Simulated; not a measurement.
`[SiH3][SiH]1OC[SiH2]1` + `N=C=CF` → `N=C=C(F)[SiH3]` + `C1O[SiH2][SiH2]1`  (formal exchange of groups at the Si–Si bond)

Program: an electronic-structure code. Geometries: PBE0-D4/def2-TZVP. ΔE: electronic, gas phase. CCSD(T)/CBS is the MP2 limit (def2-TZVPP, def2-QZVPP) plus CCSD(T) − MP2 in def2-TZVPP, frozen cores. DFT in def2-TZVPP. Each species was taken in one conformer, which may not be the lowest.

```csv
species,revPBE energy (Eh)
`[SiH3][SiH]1OC[SiH2]1`,-986.46989
`N=C=CF`,-231.96580
`N=C=C(F)[SiH3]`,-522.61025
`C1O[SiH2][SiH2]1`,-695.82531
```

(1) Work out ΔE.

Largest T1 diagnostic among the species: 0.015.

## Answers

(1) ΔE = (-522.61025) + (-695.82531) − (-986.46989) − (-231.96580) = 0.00013 Eh = 0.00 eV. CCSD(T)/CBS gives -0.10 eV.

From BLYP to BHLYP (50 % exact exchange), in def2-TZVPP and without D4, ΔE moves by −0.05 eV. Leaving LDA and LC-ωPBE aside and taking each functional with its dispersion term where it has one, the values, not all of them listed here, spread over 0.16 eV, from ωB97M-V to PBE-D4.

Wall-clock times of runs on species here: PBE0-D4/def2-TZVP vibrational analysis (4 runs), 27 s to 3.1 min each. They ran on 2 to 4 threads of Arm Neoverse V1 or Intel Xeon 6975P-C (where recorded). Some shared hosts; development build.
